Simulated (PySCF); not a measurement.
HBeClSe (SMILES [Cl][Be][SeH]), singlet, geometry from GFN2-xTB (such geometries of metal compounds can be far from the true shape).

Here is a job for PySCF.
```python
from pyscf import gto, scf, solvent

mol = gto.M(
    atom='''
Be    0.601806   -0.366904   -0.215820
Cl    2.056936   -1.096279   -0.855643
Se   -1.051599    0.596704    0.410346
H    -1.620788   -0.183567    1.457435
''',
    basis='6-31g*',
    charge=0,
    spin=0,
    verbose=4,
)

mf = scf.RHF(mol)
mf = mf.PCM()
mf.with_solvent.method = 'IEF-PCM'
mf.with_solvent.eps = 78.3553
mf.kernel()
mf.analyze()
```

Task: Estimate the HOMO energy that PySCF with HF/6-31G*, IEF-PCM(water) returns for this input.

Result: -9.62 eV

Task: Give the nuclear repulsion energy at the level HF/6-31G*, IEF-PCM(water).

Result: 153.0961 Eh

Task: Give the dipole moment at the level HF/6-31G*, IEF-PCM(water).

Result: 1.40 D
